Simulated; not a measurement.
Results at the PBE0-D4/def2-TZVP geometry: HOMO energy (ωB97M-V/def2-TZVPP) -10.57 eV; LUMO energy (PBE/def2-TZVPP) -2.93 eV; LUMO energy (ωB97M-V/def2-TZVPP) 0.07 eV.

Each molecule was computed in one conformer, which needn't be the lowest.

(1) Which molecule gave them?
A. `[F][Ge]([F])([F])[Br]`
B. `[SH][Ge]([Cl])([Cl])[Cl]`
C. `CC(C)[O][Ge]([Cl])([Cl])[O]C(C)C`
D. `O[Si](O)(O)[O][Ge]([F])([F])[O][Si](O)(O)O`

## Answers

(1) B. The others give `CC(C)[O][Ge]([Cl])([Cl])[O]C(C)C`: -10.80, -1.86, 1.24; `O[Si](O)(O)[O][Ge]([F])([F])[O][Si](O)(O)O`: -11.80, -1.73, 1.13; `[F][Ge]([F])([F])[Br]`: -12.13, -3.05, 0.11.

Wall times of runs on species here: PBE0-D4/def2-TZVP vibrational analysis (2 runs), 55 s to 2.1 min each. They ran on 4 threads of Arm Neoverse V1. Shared hosts; development build.
